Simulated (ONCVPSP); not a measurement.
**Configuration tests for Ga (ONCV)**

gallium, optimised norm-conserving Vanderbilt (ONCV), made with ONCVPSP 4.0.1 (PBEsol, scalar-relativistic). Core [Ne], reference 3s2 3p6 3d10 4s1.75 4p1.25. Waves: 3s+4s: rc 1.10 bohr, ncon 3, nbas 6, qcut 13.5 1/bohr, 3 projectors, debl 1 Ha; 3p+4p: rc 1.05 bohr, ncon 4, nbas 7, qcut 15 1/bohr, 2 projectors; 3d: rc 1.20 bohr, ncon 4, nbas 9, qcut 15.9 1/bohr, 2 projectors, debl 3 Ha. Local part: polynomial inside 0.65 bohr (lpopt 5, dvloc0 3 Ha). Core correction: Teter function, fcfact 6, rcfact 1.2.

Energies are relative to the spin-unpolarised reference configuration 3s2 3p6 3d10 4s1.75 4p1.25; without spin polarisation the order of configurations can differ from experiment. Not all tests gave a result: 1 of 4 tests not solved or not reliable.

```
valence configuration  charge  ΔE all-electron (eV)  error AE − PS (meV)
 3s2 3p6 3d10 4s2 4p1       0                -1.608                 +0.1
 3s2 3p6 3d10 4s2 4p0      +1                 4.072                 -0.2
 3s2 3p6 3d10 4s1 4p0      +2                25.208                 -0.9
```

Levels in the configuration 3s2 3p6 3d10 4s2 4p0:

```csv
level,all-electron (eV),pseudo (eV)
3s,-156.087,-156.084
3p,-106.995,-106.993
3d,-27.458,-27.459
4s,-16.363,-16.362
```

The ONCVPSP run behind this took 3.8 s of wall time on one thread (processor not recorded).
